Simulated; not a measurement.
Input file for In(H)(OH)2(SH2) (H₅InO₂S), SMILES S.[OH][InH][OH] (of its parts, which are bonded in the computed structure), neutral, multiplicity 1, B3LYP-D3(BJ)/def2-SVP.

Input:
```yaml
crystal:
  periodic: [false, false, false]
  atoms:
    - {symbol: In, position_ang: [0.52299020, 0.12318051, -0.28828044]}
    - {symbol: H, position_ang: [1.80049207, -0.61444784, -1.08101232]}
    - {symbol: O, position_ang: [0.67427001, 0.80127660, 1.55554540]}
    - {symbol: H, position_ang: [1.40421860, 1.37276700, 1.77516891]}
    - {symbol: O, position_ang: [-0.93341586, 1.03423220, -1.25424068]}
    - {symbol: H, position_ang: [-0.71164034, 1.67684467, -1.92204232]}
    - {symbol: S, position_ang: [-1.41749365, -1.38136071, 0.69559107]}
    - {symbol: H, position_ang: [-1.21356097, -0.58681578, 1.73960811]}
    - {symbol: H, position_ang: [-2.15296423, -0.46649238, 0.07412391]}
basis:
  gaussian:
    orbitals: def2-SVP
hamiltonian:
  xc: b3lyp
  dispersion: d3bj
relax: {f_tol: 0.002, max_steps: 200}
```

Output:

```
WARN dft: RAYON_NUM_THREADS=1 ignored (pool sized by the plan → 1); use --threads N
Functional definition: B3LYP
integrals: 0.05 GiB planned
1090 factors; integrals over basis functions are off by at most 2.9e-4 eV
mean field: 0.42 GiB planned
mean field evaluation 1: about -20169.0710 eV, gradient 8.0e1 eV
mean field evaluation 2: about -20099.7357 eV, gradient 1.9e2 eV
mean field evaluation 4: about -20180.5444 eV, gradient 5.6e0 eV
mean field evaluation 8: about -20180.6412 eV, gradient 1.2e-1 eV
mean field -20180.64122436 eV, -741.6248860653 hartree, gradient 3.8e-5 eV, S^2 0.000000; 0 other end points of the search recorded, 0 dependent functions left out
the calculation of the forces begins
reference -20180.64149975 eV, -741.6248961857 hartree; 29, 29 occupied and 68, 68 virtual orbitals, 1090 factors
relax step   1: F+E_penalty+E_count = -20180.98355361 eV  Δ(F+E_penalty+E_count) = +0.000e0 eV  max|allowed force component| = 1.326e0 eV/Å  Δτ_max = 0.0000 Å  (24 SCF iters, accepted)
these checks for a lower state are left out or cut short: starts, cluster_reference, orbital_swaps, neighbouring_geometries, increment
integrals: 0.05 GiB planned
1090 factors; integrals over basis functions are off by at most 3.2e-4 eV
mean field: 0.42 GiB planned
mean field evaluation 16: about -20180.6773 eV, gradient 1.2e1 eV
mean field -20180.83668532 eV, -741.6320691232 hartree, gradient 1.1e-5 eV, S^2 0.000000; 0 other end points of the search recorded, 0 dependent functions left out
the calculation of the forces begins
reference -20180.83696390 eV, -741.6320793607 hartree; 29, 29 occupied and 68, 68 virtual orbitals, 1090 factors
relax step   2: F+E_penalty+E_count = -20181.16903718 eV  Δ(F+E_penalty+E_count) = -1.855e-1 eV  max|allowed force component| = 4.120e-1 eV/Å  Δτ_max = 0.1687 Å  (29 SCF iters, accepted)
these checks for a lower state are left out or cut short: starts, cluster_reference, orbital_swaps, neighbouring_geometries, increment
integrals: 0.05 GiB planned
1090 factors; integrals over basis functions are off by at most 4.2e-4 eV
mean field: 0.42 GiB planned
mean field -20180.83522292 eV, -741.6320153808 hartree, gradient 1.7e-5 eV, S^2 0.000000; 0 other end points of the search recorded, 0 dependent functions left out
the calculation of the forces begins
reference -20180.83549599 eV, -741.6320254162 hartree; 29, 29 occupied and 68, 68 virtual orbitals, 1090 factors
relax step   3: F+E_penalty+E_count = -20181.17180654 eV  Δ(F+E_penalty+E_count) = -2.769e-3 eV  max|allowed force component| = 6.108e-1 eV/Å  Δτ_max = 0.1923 Å  (28 SCF iters, accepted)
these checks for a lower state are left out or cut short: starts, cluster_reference, orbital_swaps, neighbouring_geometries, increment
integrals: 0.05 GiB planned
1090 factors; integrals over basis functions are off by at most 4.2e-4 eV
mean field: 0.42 GiB planned
mean field evaluation 32: about -20180.8656 eV, gradient 4.7e-2 eV
mean field -20180.86558289 eV, -741.6331310891 hartree, gradient 4.6e-5 eV, S^2 0.000000; 0 other end points of the search recorded, 0 dependent functions left out
the calculation of the forces begins
reference -20180.86585704 eV, -741.6331411639 hartree; 29, 29 occupied and 68, 68 virtual orbitals, 1090 factors
relax step   4: F+E_penalty+E_count = -20181.20403484 eV  Δ(F+E_penalty+E_count) = -3.223e-2 eV  max|allowed force component| = 1.627e-1 eV/Å  Δτ_max = 0.0751 Å  (25 SCF iters, accepted)
these checks for a lower state are left out or cut short: starts, cluster_reference, orbital_swaps, neighbouring_geometries, increment
integrals: 0.05 GiB planned
1090 factors; integrals over basis functions are off by at most 4.7e-4 eV
mean field: 0.42 GiB planned
mean field -20180.86625426 eV, -741.6331557615 hartree, gradient 4.2e-5 eV, S^2 0.000000; 0 other end points of the search recorded, 0 dependent functions left out
the calculation of the forces begins
reference -20180.86652740 eV, -741.6331657992 hartree; 29, 29 occupied and 68, 68 virtual orbitals, 1090 factors
relax step   5: F+E_penalty+E_count = -20181.20601979 eV  Δ(F+E_penalty+E_count) = -1.985e-3 eV  max|allowed force component| = 6.776e-2 eV/Å  Δτ_max = 0.0459 Å  (25 SCF iters, accepted)
these checks for a lower state are left out or cut short: starts, cluster_reference, orbital_swaps, neighbouring_geometries, increment
integrals: 0.05 GiB planned
1090 factors; integrals over basis functions are off by at most 4.3e-4 eV
[...]
relax step  14: F+E_penalty+E_count = -20181.22267699 eV  Δ(F+E_penalty+E_count) = -1.972e-3 eV  max|allowed force component| = 8.851e-2 eV/Å  Δτ_max = 0.0563 Å  (30 SCF iters, accepted)
these checks for a lower state are left out or cut short: starts, cluster_reference, orbital_swaps, neighbouring_geometries, increment
integrals: 0.05 GiB planned
1090 factors; integrals over basis functions are off by at most 4.1e-4 eV
mean field: 0.42 GiB planned
mean field -20180.88216023 eV, -741.6337402951 hartree, gradient 8.6e-6 eV, S^2 0.000000; 0 other end points of the search recorded, 0 dependent functions left out
the calculation of the forces begins
reference -20180.88242790 eV, -741.6337501319 hartree; 29, 29 occupied and 68, 68 virtual orbitals, 1090 factors
relax step  15: F+E_penalty+E_count = -20181.22120531 eV  Δ(F+E_penalty+E_count) = +1.472e-3 eV  max|allowed force component| = 4.080e-1 eV/Å  Δτ_max = 0.0769 Å  (30 SCF iters, rejected (line search))
these checks for a lower state are left out or cut short: starts, cluster_reference, orbital_swaps, neighbouring_geometries, increment
integrals: 0.05 GiB planned
1090 factors; integrals over basis functions are off by at most 4.2e-4 eV
mean field: 0.42 GiB planned
mean field -20180.88467901 eV, -741.6338328587 hartree, gradient 5.1e-6 eV, S^2 0.000000; 0 other end points of the search recorded, 0 dependent functions left out
the calculation of the forces begins
reference -20180.88494664 eV, -741.6338426938 hartree; 29, 29 occupied and 68, 68 virtual orbitals, 1090 factors
relax step  16: F+E_penalty+E_count = -20181.22427816 eV  Δ(F+E_penalty+E_count) = -1.601e-3 eV  max|allowed force component| = 3.164e-2 eV/Å  Δτ_max = 0.0385 Å  (30 SCF iters, accepted)
these checks for a lower state are left out or cut short: starts, cluster_reference, orbital_swaps, neighbouring_geometries, increment
integrals: 0.05 GiB planned
1090 factors; integrals over basis functions are off by at most 4.0e-4 eV
mean field: 0.42 GiB planned
mean field -20180.88527258 eV, -741.6338546719 hartree, gradient 4.9e-6 eV, S^2 0.000000; 0 other end points of the search recorded, 0 dependent functions left out
the calculation of the forces begins
reference -20180.88553984 eV, -741.6338644935 hartree; 29, 29 occupied and 68, 68 virtual orbitals, 1090 factors
relax step  17: F+E_penalty+E_count = -20181.22472629 eV  Δ(F+E_penalty+E_count) = -4.481e-4 eV  max|allowed force component| = 2.490e-2 eV/Å  Δτ_max = 0.0336 Å  (30 SCF iters, accepted)
these checks for a lower state are left out or cut short: starts, cluster_reference, orbital_swaps, neighbouring_geometries, increment
integrals: 0.05 GiB planned
1090 factors; integrals over basis functions are off by at most 4.1e-4 eV
mean field: 0.42 GiB planned
mean field -20180.88533893 eV, -741.6338571104 hartree, gradient 4.7e-6 eV, S^2 0.000000; 0 other end points of the search recorded, 0 dependent functions left out
the calculation of the forces begins
reference -20180.88560590 eV, -741.6338669214 hartree; 29, 29 occupied and 68, 68 virtual orbitals, 1090 factors
relax step  18: F+E_penalty+E_count = -20181.22492345 eV  Δ(F+E_penalty+E_count) = -1.972e-4 eV  max|allowed force component| = 3.811e-2 eV/Å  Δτ_max = 0.0107 Å  (31 SCF iters, accepted)
these checks for a lower state are left out or cut short: starts, cluster_reference, orbital_swaps, neighbouring_geometries, increment
integrals: 0.05 GiB planned
1090 factors; integrals over basis functions are off by at most 4.1e-4 eV
mean field: 0.42 GiB planned
mean field evaluation 128: about -20180.8846 eV, gradient 4.5e-1 eV
mean field -20180.88525800 eV, -741.6338541363 hartree, gradient 2.6e-5 eV, S^2 0.000000; 0 other end points of the search recorded, 0 dependent functions left out
the calculation of the forces begins
reference -20180.88552480 eV, -741.6338639408 hartree; 29, 29 occupied and 68, 68 virtual orbitals, 1090 factors
relax step  19: F+E_penalty+E_count = -20181.22495523 eV  Δ(F+E_penalty+E_count) = -3.178e-5 eV  max|allowed force component| = 9.607e-3 eV/Å  Δτ_max = 0.0078 Å  (24 SCF iters, accepted)
these checks for a lower state are left out or cut short: starts, cluster_reference, orbital_swaps, neighbouring_geometries, increment
integrals: 0.05 GiB planned
1090 factors; integrals over basis functions are off by at most 4.1e-4 eV
mean field: 0.42 GiB planned
mean field -20180.88519335 eV, -741.6338517602 hartree, gradient 1.7e-5 eV, S^2 0.000000; 0 other end points of the search recorded, 0 dependent functions left out
the calculation of the forces begins
reference -20180.88546013 eV, -741.6338615642 hartree; 29, 29 occupied and 68, 68 virtual orbitals, 1090 factors
relax step  20: F+E_penalty+E_count = -20181.22498705 eV  Δ(F+E_penalty+E_count) = -3.182e-5 eV  max|allowed force component| = 2.744e-3 eV/Å  Δτ_max = 0.0041 Å  (22 SCF iters, accepted)
these checks for a lower state are left out or cut short: starts, cluster_reference, orbital_swaps, neighbouring_geometries, increment
integrals: 0.05 GiB planned
1090 factors; integrals over basis functions are off by at most 4.1e-4 eV
mean field: 0.42 GiB planned
mean field -20180.88525849 eV, -741.6338541542 hartree, gradient 4.5e-5 eV, S^2 0.000000; 0 other end points of the search recorded, 0 dependent functions left out
the calculation of the forces begins
reference -20180.88552530 eV, -741.6338639591 hartree; 29, 29 occupied and 68, 68 virtual orbitals, 1090 factors
relax step  21: F+E_penalty+E_count = -20181.22499085 eV  Δ(F+E_penalty+E_count) = -3.797e-6 eV  max|allowed force component| = 2.415e-3 eV/Å  Δτ_max = 0.0014 Å  (20 SCF iters, accepted)
these checks for a lower state are left out or cut short: starts, cluster_reference, orbital_swaps, neighbouring_geometries, increment
integrals: 0.05 GiB planned
1090 factors; integrals over basis functions are off by at most 4.1e-4 eV
mean field: 0.42 GiB planned
mean field -20180.88527969 eV, -741.6338549331 hartree, gradient 2.9e-5 eV, S^2 0.000000; 0 other end points of the search recorded, 0 dependent functions left out
the calculation of the forces begins
reference -20180.88554650 eV, -741.6338647385 hartree; 29, 29 occupied and 68, 68 virtual orbitals, 1090 factors
relax step  22: F+E_penalty+E_count = -20181.22499156 eV  Δ(F+E_penalty+E_count) = -7.056e-7 eV  max|allowed force component| = 7.273e-4 eV/Å  Δτ_max = 0.0012 Å  (20 SCF iters, accepted)
integrals: 0.05 GiB planned
1090 factors; integrals over basis functions are off by at most 4.1e-4 eV
mean field: 0.42 GiB planned
mean field evaluation 160: about -20180.8853 eV, gradient 1.2e-3 eV
mean field -20180.88527969 eV, -741.6338549331 hartree, gradient 2.9e-5 eV, S^2 0.000000; 1 other end points of the search recorded, 0 dependent functions left out
the calculation of the forces begins
reference -20180.88554650 eV, -741.6338647385 hartree; 29, 29 occupied and 68, 68 virtual orbitals, 1090 factors
Total energy: -20181.22525837 eV, -741.6463489194 hartree
Atom 0 at     0.625465     0.302167    -0.333343 Å, force    -0.000069     0.000410     0.000167 eV/Å
Atom 1 at     1.918095    -0.494198    -1.136924 Å, force     0.000140    -0.000229    -0.000091 eV/Å
Atom 2 at     0.594035     0.992831     1.577732 Å, force     0.000139    -0.000128     0.000110 eV/Å
Atom 3 at     1.426652     0.871666     2.053272 Å, force    -0.000153     0.000069    -0.000051 eV/Å
Atom 4 at    -0.980399     1.216915    -1.179528 Å, force    -0.000013    -0.000093    -0.000435 eV/Å
Atom 5 at    -0.969621     1.216288    -2.145941 Å, force    -0.000059     0.000023     0.000259 eV/Å
Atom 6 at    -1.492106    -1.338096     0.737608 Å, force    -0.000173     0.000727     0.000068 eV/Å
Atom 7 at    -1.091448    -0.474156     1.713463 Å, force     0.000448    -0.000505     0.000514 eV/Å
Atom 8 at    -2.057776    -0.334235     0.008123 Å, force    -0.000261    -0.000273    -0.000542 eV/Å
Dipole moment:     0.286520    -0.313797    -0.189439 e Å
```

The calculation finished and met its thresholds.
